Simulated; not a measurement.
The numbers below are computed, except where a source is named.
All-electron atom: S III in [Ne] 3s1 3p2 4f1 (not the ground configuration).

Level of theory: non-relativistic Kohn-Sham, PBE, spin-unpolarised, spherical densities, point nucleus (a radial shooting solver on a logarithmic mesh with Libxc functionals).

Energy parts (eV):
| part | energy |
|---|---|
| total | -10755.805 |
| kinetic | 10743.724 |
| electron-nucleus | -25129.116 |
| Hartree | 4291.009 |
| exchange-correlation | -661.422 |

Orbitals (lengths in bohr, moments of r in powers of bohr):
| orbital | occ. | eigenvalue (eV) | <1/r> | <r^4> | <r^2> |
|---|---|---|---|---|---|
| 1s | 2 | -2436.519 | 15.56 | 0.0004173 | 0.01272 |
| 2s | 2 | -247.8575 | 3.052 | 0.1355 | 0.2737 |
| 2p | 6 | -194.0560 | 2.961 | 0.1266 | 0.2431 |
| 3s | 1 | -47.2696 | 0.9056 | 10.99 | 2.654 |
| 3p | 2 | -35.4620 | 0.8123 | 16.77 | 3.208 |
| 4f | 1 | -6.2732 | 0.2018 | 1931 | 35.91 |

The highest occupied level is 4f at -6.273 eV. The electron density at the nucleus is 2669 e/bohr^3. Summed over all electrons, <r^2> = 47.01 bohr^2, which gives a Langevin (diamagnetic) susceptibility term of -37.2 x 10^-6 cm^3/mol.

Cost: the run behind this needed 0.07 s of wall time on one thread (processor not recorded).
